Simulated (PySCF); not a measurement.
# ²⁹Si chemical shifts

All values are calculated (PySCF): PBE0/pcSseg-1 with gauge-including orbitals, geometry from GFN2-xTB. Fast rotation and ring inversion assumed for equivalent nuclei, one conformer, no relativistic terms, gas phase.

Shieldings were converted by a linear fit to measured shifts: ²⁹Si: δ = 279.94 − 0.822σ (rms 8.9 ppm, 72 shifts, 25.8 ppm with the 6 outliers that the fit left out vs TMS, solution or neat liquid). A few per cent of atoms miss by over 2 rms, more outside the fitted compound classes.

Q: Give the ²⁹Si shifts of `C[SiH2][C@H]([SiH3])[SiH2]C(C)C`, `CC(C)(C)C[SiH]([SiH3])[SiH3]`, `C#C[SiH2]Sc1ccccc1`, `CC(C)[SiH2]C[SiH2]C[SiH3]`.

A: 
```
                                                      compound                            environment  δ (ppm)
[CH3:1][SiH2:2][C@H:3]([SiH3:4])[SiH2:5][CH:6]([CH3:7])[CH3:8]        Si5: silicon bonded to 2 C, 2 H    -30.7
[CH3:1][SiH2:2][C@H:3]([SiH3:4])[SiH2:5][CH:6]([CH3:7])[CH3:8]        Si2: silicon bonded to 2 C, 2 H    -39.8
[CH3:1][SiH2:2][C@H:3]([SiH3:4])[SiH2:5][CH:6]([CH3:7])[CH3:8]          Si4: silicon bonded to C, 3 H    -67.6
[CH3:1][C:2]([CH3:3])([CH3:4])[CH2:5][SiH:6]([SiH3:7])[SiH3:8]      Si6: silicon bonded to C, 2 Si, H    -85.2
[CH3:1][C:2]([CH3:3])([CH3:4])[CH2:5][SiH:6]([SiH3:7])[SiH3:8]  Si7/8: silicon bonded to Si, 3 H (×2)    -97.6
                                            C#C[SiH2]Sc1ccccc1            silicon bonded to C, S, 2 H    -58.4
  [CH3:1][CH:2]([CH3:3])[SiH2:4][CH2:5][SiH2:6][CH2:7][SiH3:8]        Si4: silicon bonded to 2 C, 2 H    -34.6
  [CH3:1][CH:2]([CH3:3])[SiH2:4][CH2:5][SiH2:6][CH2:7][SiH3:8]        Si6: silicon bonded to 2 C, 2 H    -40.9
  [CH3:1][CH:2]([CH3:3])[SiH2:4][CH2:5][SiH2:6][CH2:7][SiH3:8]          Si8: silicon bonded to C, 3 H    -69.7
```

Q: Match the shifts -24.2, -47.0, -59.7 ppm to `[SiH3]c1cpcc2ccccc12`, `CCNC(=O)[SiH2]NC`, `C=CC(=O)[SiH2]F`.

A: -24.2: C=CC(=O)[SiH2]F (silicon bonded to C, F, 2 H); -47.0: CCNC(=O)[SiH2]NC (silicon bonded to C, N, 2 H); -59.7: [SiH3]c1cpcc2ccccc12 (silicon bonded to C, 3 H).

Run times: 7 timed runs behind this (PBE0/pcSseg-1 NMR shielding; inputs of 11 to 26 atoms) needed 10 s to 4 min of wall time each (median 2.1 min), on one thread of various Arm Neoverse and Intel Xeon processors (where recorded). Some hosts were shared with other jobs.
